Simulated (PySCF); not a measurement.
The multiplicity was assumed; other spin states weren't computed.

Cartesian coordinates (Å):
```xyz
18

Cu    -0.0004     0.0006    -0.0626
O      0.0102    -0.0192     1.9086
N      2.0717    -0.0024    -0.0391
H      2.4517    -0.8200     0.4535
H      2.5060     0.0010    -0.9716
H      2.4555     0.8086     0.4611
N      0.0012     2.0541    -0.2034
H      0.8135     2.4672    -0.6771
H     -0.8177     2.4694    -0.6638
H      0.0093     2.4154     0.7601
N     -2.0720     0.0030    -0.0167
H     -2.5163     0.0181    -0.9444
H     -2.4505    -0.8179     0.4714
H     -2.4467     0.8106     0.4961
N     -0.0035    -2.0496    -0.2444
H     -0.8211    -2.4533    -0.7173
H      0.8102    -2.4554    -0.7220
H     -0.0012    -2.4301     0.7117
```
Charge +2, spin multiplicity 4.

### Question
What is the computed charge on the central atom (meta-Löwdin), highest occupied spin orbital and total energy (TPSSh-D3(BJ)/def2-TZVP // r2SCAN-D4/def2-SVP (PySCF))?

### Answer

```json
{
 "charge on the central atom (meta-Löwdin)": "1.15 e",
 "highest_occupied_spin_orbital": "-16.03 eV",
 "total_energy": "-1941.4989 Ha"
}
```
